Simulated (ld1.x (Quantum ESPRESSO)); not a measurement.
**Building the RRKJ potential for Ra (Z = 88) (PBE, scalar-relativistic).**

ld1.x (Quantum ESPRESSO) 7.5 input, shortened:

```
&input
   title='Ra', zed=88., rel=1, dft='PBE', iswitch=3,
   config='[Rn] 6d0 7s1.5 7p0.5'
 /
 &inputp
   pseudotype=2, tm=.false., lloc=-1, rcloc=3.95,
   nlcc=.true., new_core_ps=.true.
 /
3
7S  1  0   1.50   0.00  4.20  4.20  0.0
7P  2  1   0.50   0.00  4.20  4.20  0.0
6D  3  2   0.00   0.00  3.25  3.25  0.0
 &test
   configts(1)='6d0 7s1.5 7p0.5'
 /
```

All-electron outer shells of the reference configuration (PBE, scalar-relativistic, ld1.x):

```json
{"shell": "6s", "level (eV)": "-35.68", "outermost node (bohr)": "0.86", "outermost maximum (bohr)": "1.53"}
{"shell": "6p", "level (eV)": "-17.27", "outermost node (bohr)": "0.98", "outermost maximum (bohr)": "1.84"}
{"shell": "7s", "level (eV)": "-3.67", "outermost node (bohr)": "1.99", "outermost maximum (bohr)": "4.05"}
{"shell": "6d", "level (eV)": "-1.77", "outermost node (bohr)": "1.22", "outermost maximum (bohr)": "2.96"}
{"shell": "7p", "level (eV)": "-1.33", "outermost node (bohr)": "2.55", "outermost maximum (bohr)": "5.67"}
```

Does this generation succeed?

No. ld1.x (Quantum ESPRESSO) 7.5 stopped with "compute_chi: n is too large": the Bessel-function wave could not be built (negative determinant in compute_phi), and the routine for χ then failed on it.

Cost: the run behind this lasted 0.16 s of wall time on one thread (processor not recorded).
